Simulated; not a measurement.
C3H9NdO3, relaxed as a quartet with UKS PBE-D4/def2-SVP, starting from the GFN2-xTB geometry. Force threshold 0.03 eV/Å.

In the def2 sets Nd takes a core potential; there is no spin–orbit coupling. With an open 4f shell the SCF may have ended on a state above the lowest. The relaxation made no stability test and no search for a lower SCF solution. No other spin state of charge 0 was run.

Start:

Cartesian coordinates in Å:
```
Nd -0.4667 -1.4929 0.4223
O 1.5837 -1.5316 0.8210
C 2.2571 -0.7893 -0.1588
H 2.4347 -1.3919 -1.0706
H 3.2362 -0.4838 0.2401
H 1.6953 0.1412 -0.4423
O -0.7194 -0.6965 -1.4791
C -1.7804 0.1970 -1.6998
H -2.6504 -0.3191 -2.1430
H -1.4541 0.9704 -2.4113
H -2.1000 0.6994 -0.7594
O -1.3175 -0.0637 1.6766
C -0.3693 0.9674 1.7352
H 0.5520 0.6415 2.2694
H -0.8027 1.8125 2.2903
H -0.0987 1.3394 0.7096
```

```tsv
step	energy (eV)	largest force component (eV/Å)	SCF passes
1	-24658.9473	1.384	170
2	-24659.2601	0.542	104
3	-24659.4103	0.773	106
4	-24659.5236	0.663	92
5	-24659.6320	0.672	111
6	-24659.7077	0.102	78
7	-24659.7573	0.045	90
8	-24659.7849	0.248	83
9	-24659.8114	0.284	81
10	-24659.8309	0.241	77
11	-24659.8478	0.304	85
12	-24659.8613	0.211	81
13	-24659.8702	0.240	80
14	-24659.8773	0.134	73
15	-24659.8798	0.136	78
16	-24659.8818	0.008	70
17	-24659.8823	0.027	67
18	-24659.8826	0.016	68
```

Force components are those of the run's own axes.

End:

```tsv
atom	x (Å)	y (Å)	z (Å)
Nd1	-0.3203	-0.8775	0.3689
O2	1.6906	-1.2118	-0.1918
C3	3.0144	-1.2739	-0.6043
H4	3.1733	-2.0421	-1.4023
H5	3.7080	-1.5357	0.2334
H6	3.3735	-0.3010	-1.0231
O7	-1.5882	-0.4737	-1.2737
C8	-2.3321	-0.0539	-2.3678
H9	-3.0377	-0.8456	-2.7253
H10	-1.6879	0.2144	-3.2417
H11	-2.9540	0.8472	-2.1387
O12	-0.5339	0.5069	1.9519
C13	-0.6084	1.5280	2.8893
H14	0.2281	1.4859	3.6307
H15	-1.5593	1.4923	3.4782
H16	-0.5660	2.5407	2.4163
```

Bonds lost: Nd1–C3, Nd1–C8, Nd1–C13 (atoms count from 1).

The force fell under the threshold at step 16, but the optimiser went on. No frequencies were taken in this run, so the end may be a saddle point.

It took 2.9 min on 4 threads of Arm Neoverse V2 on a shared host, peak host memory 0.85 GiB.
